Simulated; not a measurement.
CH2AlF, SMILES `F[C][AlH2]` (charge 0, multiplicity 3).

Cartesian coordinates (Å):
```xyz
5

F      2.3244     0.1446    -0.0357
C      1.1686    -0.4472    -0.0615
Al    -0.6917     0.0087     0.0149
H     -1.1364     1.5217     0.1516
H     -1.6649    -1.2278    -0.0692
```
Charge 0, spin multiplicity 3.

**Question.** Give the CASSCF energy and the corrected energy for SC-NEVPT2@CASSCF(2e,2o)/cc-pVTZ // PBE0-D3(BJ)/def2-TZVP.

**Answer.** 
```
Property                   Result
-------------------  ------------
CASSCF energy        -380.3409 Ha
corrected energy     -380.7811 Ha
```
